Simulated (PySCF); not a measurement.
All values below come from PBE-D3(BJ)/def2-TZVP // B3LYP-D3(BJ)/def2-TZVP in PySCF 2.14.0. All species are isolated molecules in the gas phase. One relaxed conformer stands for a flexible species; it need not be the lowest. Excitations are Tamm–Dancoff values on a coarser integration grid. The basis has no diffuse functions, so Rydberg states are missing or too high.

Reference species (SMILES): `CCC(C)C` (C–C–C–C torsion 173°) (neutral, multiplicity 1).

| Property | Result |
|---|---|
| T1 excitation (TDA) | 7.73 eV |
| S1 excitation (TDA) | 7.92 eV |
| HOMO–LUMO gap | 7.84 eV |

Changed species: `CC[N+]#[C-]` (X = isocyano; the reference has X = isopropyl).

What does the change do to the T1 excitation (TDA), S1 excitation (TDA) and HOMO–LUMO gap?

the T1 excitation (TDA) decreases by 2.02 eV, to 5.71 eV; the S1 excitation (TDA) falls by 0.87 eV, to 7.05 eV; the HOMO–LUMO gap decreases by 1.28 eV, to 6.56 eV.
